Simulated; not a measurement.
Steps of a relaxation of CH₃B₂FO, SMILES `BB1OC1F` with RKS PBE0-D4/def2-TZVP.

```sh
$ dft run in.yaml --threads 2 --pin off --events-out ev --progress --plain --max-ram 4352MiB
```

```yaml
crystal:
  periodic: [false, false, false]
  atoms:
    - {symbol: B, position_ang: [-0.766228, 0.402507, 1.441413]}
    - {symbol: B, position_ang: [0.074895, 0.283194, 0.035257]}
    - {symbol: O, position_ang: [0.958193, 0.844389, -0.848453]}
    - {symbol: C, position_ang: [0.529150, -0.471521, -1.240655]}
    - {symbol: F, position_ang: [1.512079, -1.405939, -1.168190]}
    - {symbol: H, position_ang: [-1.883647, 0.885046, 1.469411]}
    - {symbol: H, position_ang: [-0.341571, -0.084900, 2.472109]}
    - {symbol: H, position_ang: [0.009229, -0.509877, -2.216793]}
basis:
  gaussian: {orbitals: def2-TZVP}
hamiltonian: {xc: pbe0, dispersion: d4}
relax: {f_tol: 0.005, max_steps: 150}
```

Positions (Å) and forces (eV/Å) along the path, 9 of 9 steps:

```xyz
8
step=1 energy=-7195.8821 eV
B    -0.766    0.403    1.441   -0.219   -0.001    0.349
B     0.075    0.283    0.035    0.458   -0.098   -0.773
O     0.958    0.844   -0.848   -0.439   -0.629    0.271
C     0.529   -0.472   -1.241   -0.288    0.400    0.076
F     1.512   -1.406   -1.168   -0.214    0.291   -0.050
H    -1.884    0.885    1.469    0.460   -0.189   -0.028
H    -0.342   -0.085    2.472   -0.153    0.211   -0.421
H     0.009   -0.510   -2.217    0.396    0.015    0.576
8
step=2 energy=-7195.9141 eV
B    -0.767    0.397    1.437   -0.051    0.046    0.133
B     0.067    0.272    0.033    0.229   -0.078   -0.387
O     0.951    0.833   -0.838   -0.241   -0.268    0.169
C     0.518   -0.472   -1.234   -0.028    0.281    0.031
F     1.505   -1.397   -1.170   -0.074    0.054    0.007
H    -1.868    0.878    1.464    0.125   -0.061   -0.008
H    -0.337   -0.069    2.458   -0.050    0.053   -0.123
H     0.024   -0.499   -2.207    0.090   -0.025    0.178
8
step=3 energy=-7195.9190 eV
B    -0.763    0.400    1.435   -0.012   -0.038   -0.019
B     0.065    0.266    0.028   -0.017   -0.033    0.000
O     0.946    0.831   -0.830    0.011   -0.028   -0.027
C     0.517   -0.467   -1.233   -0.008    0.080    0.048
F     1.498   -1.395   -1.164    0.027   -0.017   -0.003
H    -1.860    0.871    1.460   -0.016    0.032    0.007
H    -0.336   -0.066    2.448    0.019    0.011    0.030
H     0.025   -0.496   -2.199   -0.005   -0.006   -0.038
8
step=4 energy=-7195.9194 eV
B    -0.768    0.391    1.435    0.033    0.070    0.013
B     0.061    0.259    0.027   -0.053   -0.068    0.021
O     0.943    0.828   -0.827    0.028    0.018   -0.018
C     0.518   -0.467   -1.235   -0.012    0.037    0.007
F     1.500   -1.394   -1.167    0.028   -0.021   -0.002
H    -1.859    0.878    1.463   -0.018   -0.011   -0.002
H    -0.333   -0.058    2.452   -0.003   -0.021    0.006
H     0.030   -0.494   -2.204   -0.003   -0.005   -0.025
8
step=5 energy=-7195.9199 eV
B    -0.768    0.394    1.436    0.008    0.026    0.011
B     0.059    0.256    0.027   -0.028   -0.043    0.005
O     0.942    0.827   -0.826    0.014    0.019   -0.001
C     0.518   -0.468   -1.236   -0.005    0.026   -0.010
F     1.502   -1.394   -1.169    0.014   -0.016    0.000
H    -1.860    0.879    1.465   -0.001   -0.003    0.000
H    -0.333   -0.058    2.453   -0.002   -0.003   -0.001
H     0.032   -0.494   -2.207   -0.001   -0.007   -0.003
8
step=6 energy=-7195.9201 eV
B    -0.768    0.395    1.438   -0.005   -0.004    0.003
B     0.054    0.249    0.027   -0.004   -0.013   -0.006
O     0.939    0.825   -0.822    0.002    0.013    0.004
C     0.519   -0.468   -1.239    0.000   -0.003   -0.005
F     1.505   -1.393   -1.172   -0.002    0.000    0.000
H    -1.860    0.883    1.468    0.007    0.003    0.001
H    -0.333   -0.055    2.456    0.000    0.005   -0.004
H     0.036   -0.493   -2.212    0.002    0.000    0.008
8
step=7 energy=-7195.9202 eV
B    -0.769    0.395    1.439   -0.003   -0.004    0.001
B     0.051    0.244    0.026    0.002    0.000   -0.006
O     0.937    0.824   -0.819   -0.002    0.006    0.004
C     0.519   -0.469   -1.240    0.006   -0.011   -0.003
F     1.507   -1.392   -1.174   -0.005    0.004    0.000
H    -1.859    0.886    1.470    0.003    0.002    0.001
H    -0.332   -0.052    2.457    0.000    0.002   -0.002
H     0.039   -0.492   -2.214    0.000    0.001    0.004
8
step=8 energy=-7195.9202 eV rejected
B    -0.769    0.395    1.439    0.003   -0.005   -0.003
B     0.051    0.244    0.026    0.000   -0.004   -0.006
O     0.934    0.825   -0.821    0.003    0.008    0.003
C     0.520   -0.469   -1.240   -0.010    0.006    0.001
F     1.509   -1.390   -1.173    0.007   -0.010   -0.001
H    -1.856    0.891    1.471   -0.006    0.003    0.000
H    -0.334   -0.057    2.456    0.003    0.002    0.003
H     0.038   -0.494   -2.213    0.000    0.001    0.002
8
step=9 energy=-7195.9202 eV
B    -0.770    0.394    1.439   -0.001    0.000    0.000
B     0.050    0.242    0.026    0.001    0.000   -0.001
O     0.936    0.824   -0.819    0.000    0.000    0.000
C     0.520   -0.469   -1.240    0.000   -0.003    0.002
F     1.508   -1.392   -1.174   -0.002    0.002   -0.001
H    -1.858    0.888    1.470    0.000    0.000    0.000
H    -0.333   -0.053    2.457    0.000    0.000    0.000
H     0.039   -0.492   -2.214    0.001    0.001    0.000
```

It took 34 s on 2 threads of an Arm Neoverse V1 on a shared host, with 0.34 GiB of host memory at the peak.
